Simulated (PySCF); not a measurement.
**How methods differ on the ionisation energy of Am⁷⁹⁺**

Am⁷⁹⁺ [Ne] 3s2 3p4 (3P) → Am⁸⁰⁺ [Ne] 3s2 3p3 (4S), as a difference of total energies. All numbers are calculated (PySCF 2.14, the spin-free X2C one-electron Hamiltonian (Gaussian nucleus), in an even-tempered Gaussian basis (16 s from 27 bohr⁻², ratio 2.5; 13 p from 36 bohr⁻², ratio 2.5; 4 d from 140 bohr⁻², ratio 2.7; 4 f from 210 bohr⁻², ratio 2.7)). Correlated levels: outer shells: 1s2 frozen; virtual orbitals above 40 to 60 times the deepest correlated orbital energy dropped. The calculations carry no spin-orbit coupling.

```
                method  ionisation energy (eV)
                   UHF                 11171.0
    MP2 (outer shells)                 11172.4
SCS-MP2 (outer shells)                 11172.4
   CCSD (outer shells)                 11172.4
CCSD(T) (outer shells)                 11172.4
```

Spin-orbit coupling is strong in these open shells (close to jj coupling). The scalar numbers leave it out and a first-order estimate fails, so it can dominate the gap to the real levels.

The ground level that NIST lists for one species does not belong to the high-spin term computed here, so part of any gap is the choice of state.

Breit and QED terms and the two-electron picture change are absent.

For comparison: 10830 ± 140 eV (theoretical estimate listed by NIST; NIST Atomic Spectra Database, ionization energies).
